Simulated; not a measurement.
`C[SiH](I)C=N` + NH₃ → `C[SiH](N)I` + `C=N` at 700 K and 1 bar (ligand exchange at the Si–C bond).

Program: an electronic-structure code. Geometries: PBE0-D4/def2-TZVP. ΔE: electronic, gas phase. CCSD(T)/CBS is the MP2 limit (def2-TZVPP, def2-QZVPP) plus CCSD(T) − MP2 in def2-TZVPP, frozen cores. This one scheme is used for every species. Elements past krypton have def2 core potentials. For I outer-core shells are correlated without core-valence functions, which leaves a few kJ/mol of doubt a bond. Each species was taken in one conformer, which may not be the lowest.

```json
{"species": "`C[SiH](I)C=N`", "CCSD(T)/CBS energy (Eh)": "-720.96820", "H − E (kJ/mol)": "286.2", "S (J/(mol·K))": "500.0"}
{"species": "NH₃", "CCSD(T)/CBS energy (Eh)": "-56.50880", "H − E (kJ/mol)": "116.9", "S (J/(mol·K))": "226.5"}
{"species": "`C[SiH](N)I`", "CCSD(T)/CBS energy (Eh)": "-682.97750", "H − E (kJ/mol)": "266.4", "S (J/(mol·K))": "463.3"}
{"species": "`C=N`", "CCSD(T)/CBS energy (Eh)": "-94.52360", "H − E (kJ/mol)": "135.6", "S (J/(mol·K))": "268.6"}
```

H − E and S are ideal-gas, rigid-rotor, harmonic terms from PBE0-D4/def2-TZVP, for one conformer and one mirror image of each species. 1 Eh = 2625.50 kJ/mol, R = 8.31446 J/(mol·K).

Task: By hand: ΔE, ΔH, ΔS and ΔG.

Result: ΔE = (-682.97750) + (-94.52360) − (-720.96820) − (-56.50880) = -0.02410 Eh = -63.3 kJ/mol. Δ(H − E) = 266.4 + 135.6 − 286.2 − 116.9 = -1.1, so ΔH = -64.4 kJ/mol. ΔS = 463.3 + 268.6 − 500.0 − 226.5 = 5.4 J/(mol·K). ΔG = -64.4 − 700 × (5.4)/1000 = -68.2 kJ/mol.

Task: By hand: the equilibrium constant, and the temperature at which ΔG would vanish if ΔH and ΔS stayed fixed.

Result: log₁₀ K = −ΔG/(RT ln 10) = 5.1. ΔH and −TΔS have one sign here, so there is no such temperature. One of them is within its doubt of zero, so this could turn.

The number of gas molecules stays the same, so ΔS is small and ΔH decides. A doubt of 5 kJ/mol in ΔE shifts log₁₀ K by 0.4 here. Other conformers and mirror images would add mixing entropy, several J/(mol·K) or more a flexible species. Modes under 60 cm⁻¹, often nearly free rotors, make the harmonic entropy too high. These are equilibria of isolated gas molecules and say nothing of rates. Largest T1 diagnostic: 0.012 (customary marks: 0.02 for closed shells, 0.045 for open ones).

Wall times of runs on species here (4 to 11 atoms): PBE0-D4/def2-TZVPP single point (4 runs), 0.46 to 3.2 s each on 2 to 4 threads; PBE0-D4/def2-TZVP relaxation (4 runs), 2.4 to 31 s each on 2 to 4 threads; CCSD(T)/def2-QZVPP single point (2 runs), 10 to 21 s each on 2 threads; MP2/def2-QZVPP single point (2 runs), 16 to 29 s each on 4 threads; CCSD(T)/def2-TZVPP single point (4 runs), 1.6 s to 3.1 min each on 2 to 4 threads; PBE0-D4/def2-TZVP vibrational analysis (4 runs), 7.5 s to 2.9 min each on 2 to 4 threads. They ran on various AMD EPYC and Intel Xeon processors (where recorded). Some hosts were shared, so the times are rough. The program was a development build.
